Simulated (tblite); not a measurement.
Method: GFN2-xTB as coded in tblite; computed harmonic values from a numerical Hessian at the method's own geometry, unscaled. The method is semi-empirical: single wavenumbers can be off by several per cent or more. Modes of hydrogen on boron, phosphorus, silicon and sulfur can be 10 to 20 % off. One conformer each. Thermal functions are those of the rigid rotor and harmonic oscillator, without mixing of conformers.

**Question.** Order these by their ideal-gas entropy at 298.15 K and 1 bar, highest first (cal/(mol K)).
A. `CSC1=NC(F)=PC=C1`
B. `C=C[P@](C)(=O)CO`
C. `C(=C/Cl)/OC`
D. `O=C[SiH2]C([SiH3])([SiH3])C=O`
E. `CC(=O)C[P@H](C)=O`
F. `C(S)C(F)([C@H](F)C#C)F`
G. `BN(B)CC(F)(F)F`

**Answer.** D (115.8), F (100.7), A (96.1), B (94.8), E (93.3), G (91.8), C (76.9).

```tsv
SMILES	atoms	mass (u)	symmetry number	modes under 300 cm⁻¹	ZPE (kcal/mol)	S translation (cal/(mol K))	S rotation	S vibration	S	Cp
O=C[SiH2]C([SiH3])([SiH3])C=O	18	162.00	1	11	67.5	41.2	30.2	44.4	115.8	49.4
C#C[C@@H](F)C(F)(F)CS	14	154.01	1	8	53.2	41.0	29.7	30.1	100.7	37.8
CSc1ccpc(F)n1	14	160.99	1	6	56.4	41.2	30.0	24.9	96.1	34.8
C=C[P@](C)(=O)CO	16	120.03	1	7	77.4	40.3	28.2	26.3	94.8	35.6
CC(=O)C[P@H](C)=O	16	120.03	1	6	77.4	40.3	28.1	24.9	93.3	34.0
BN(B)CC(F)(F)F	14	123.06	1	5	56.4	40.4	28.2	23.3	91.8	33.8
CO/C=C\Cl	10	92.00	1	3	46.2	39.5	26.4	11.0	76.9	21.4
```

Entropies and Cp are for 298.15 K and 1 bar.

Time and hardware: 4 of the runs behind this (GFN2-xTB harmonic vibrations; inputs of 14 to 18 atoms) took 0.39 to 1.5 s of wall time each, on one thread of Arm Neoverse N1 or Arm Neoverse V2. The hosts were shared with other jobs, which can slow a run.
